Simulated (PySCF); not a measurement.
Computed structure and properties of La(CH3)3

System: La(CH3)3 (singlet); start: displaced along the imaginary mode (C3). Method: PySCF 2.14.0, RKS r2SCAN, La lcecp-1-SVP with ECP46, C def2-SVP, H def2-SVP; non-relativistic Hamiltonian with scalar-relativistic core potentials where named; density fitting; no spin-orbit coupling.

Input of the relaxation:

```python
mol = gto.M(atom='''
La    -0.00000     0.00000     0.03490
C      2.52043    -0.03015    -0.11730
H      3.00794     0.67321    -0.85696
H      2.85903     0.35063     0.90025
H      3.01060    -1.02477    -0.25000
C     -1.23410     2.19784    -0.11730
H     -2.08699     2.26834    -0.85696
H     -1.73317     2.30067     0.90025
H     -0.61783     3.11964    -0.25000
C     -1.28633    -2.16768    -0.11730
H     -0.92095    -2.94155    -0.85696
H     -1.12586    -2.65131     0.90025
H     -2.39277    -2.09487    -0.25000''',
    basis={'La': 'lcecp-1-SVP', 'C': 'def2-SVP', 'H': 'def2-SVP'},
    ecp={'La': 'lcecp-1-SVP'},
    charge=0, spin=0)
mf = dft.RKS(mol, xc='R2SCAN')
mf.grids.atom_grid = (50, 194)  # f atoms: unpruned, at least (60, 302)
mf = mf.density_fit()  # fitting sets: La AutoAux, C def2-universal-JKFIT, H def2-universal-JKFIT
mf.conv_tol = 1e-08; mf.max_cycle = 55
mf.kernel(dm0)  # dm0: converged density of the start geometry
# quasi-Newton relaxation in Cartesian coordinates to a largest gradient under 0.00045 Eh/bohr, steps kept in the point group
```

Run from Python with OMP_NUM_THREADS=2; the lines above give its settings. Where DIIS fails, smearing, a level shift and second-order steps follow.
It took 4.1 min on 2 threads of Intel(R) Xeon(R) Platinum 8259CL CPU @ 2.50GHz (Skylake/Cascade Lake), on a shared host, from the converged density of the start.

Course of the relaxation:

| step | energy above end (eV) | largest force component within the symmetry (eV/Å) |
| --- | --- | --- |
| 0 | 0.2563 | 0.579 |
| 1 | 0.1942 | 0.196 |
| 2 | 0.1688 | 0.198 |
| 3 | 0.1205 | 0.335 |
| 4 | 0.1021 | 0.277 |
| 5 | 0.0626 | 0.218 |
| 6 | 0.0428 | 0.240 |
| 7 | 0.0350 | 0.288 |
| 13 | 0.0006 | 0.034 |
| 14 | 0.0006 | 0.026 |
| 15 | 0.0005 | 0.011 |
| 16 | 0.0003 | 0.021 |
| 17 | 0.0001 | 0.029 |
| 18 | 0.0000 | 0.017 |
(The steps between are left out.)

Relaxed geometry (C3):

```xyz
13

La    0.0000    0.0000    0.9964
C     2.2752    0.0011   -0.0188
H     2.3442    0.7698   -0.8151
H     3.1030    0.2134    0.6885
H     2.5139   -0.9694   -0.4991
C    -1.1386    1.9699   -0.0188
H    -1.8388    1.6452   -0.8151
H    -1.7363    2.5806    0.6885
H    -0.4175    2.6618   -0.4991
C    -1.1367   -1.9709   -0.0188
H    -0.5054   -2.4150   -0.8151
H    -1.3667   -2.7939    0.6885
H    -2.0965   -1.6925   -0.4991
```

```csv
contact,Å
La1–C2 (CH3),2.491
La1–C6 (CH3),2.491
La1–C10 (CH3),2.491
```

On the finer grid (75, 302):

The HOMO is -5.06 eV. The LUMO is -1.74 eV and the dipole about the centre of mass is 4.87 D. The set of Mulliken populations of La1 outside the core potential is s 2.31, p 6.09, d 1.43, f 0.04. The D3(BJ) dispersion energy (not in the energies) is -0.066 eV.

| atom | Mulliken (e) | Löwdin (e) | spin (e) |
| --- | --- | --- | --- |
| La1 | 1.13 | 0.80 | 0.00 |
| C2 | -0.55 | -0.40 | 0.00 |
| H3 | 0.07 | 0.05 | 0.00 |
| H4 | 0.05 | 0.04 | 0.00 |
| H5 | 0.06 | 0.04 | 0.00 |
| C6 | -0.55 | -0.40 | 0.00 |
| H7 | 0.07 | 0.05 | 0.00 |
| H8 | 0.05 | 0.04 | 0.00 |
| H9 | 0.06 | 0.04 | 0.00 |
| C10 | -0.55 | -0.40 | 0.00 |
| H11 | 0.07 | 0.05 | 0.00 |
| H12 | 0.05 | 0.04 | 0.00 |
| H13 | 0.06 | 0.04 | 0.00 |

The large-core potential holds the 4f shell empty.

No frequency check is given for this geometry.

Taking off one CH3 (charge -1, singlet; the rest: singlet) in vacuum, both parts rigid, costs 8.94 eV; the small basis without counterpoise inflates it. Most of it is the attraction of opposite charges; other ways to part are cheaper, and one spin state was tried for the rest.

Rigid scan of CH3 along the line from its metal:

distance to C2 (Å), energy (eV) and a bar:
```
     2.19      0.508 ######
     2.29      0.199 ###
     2.39      0.044 #
     2.49      0.000 
     2.59      0.036 
     2.69      0.127 ##
     2.89      0.412 #####
     3.19      0.944 ############
     3.59      1.648 #####################
     4.09      2.377 ##############################
```

One start shape was tried, so this needn't be the lowest isomer.
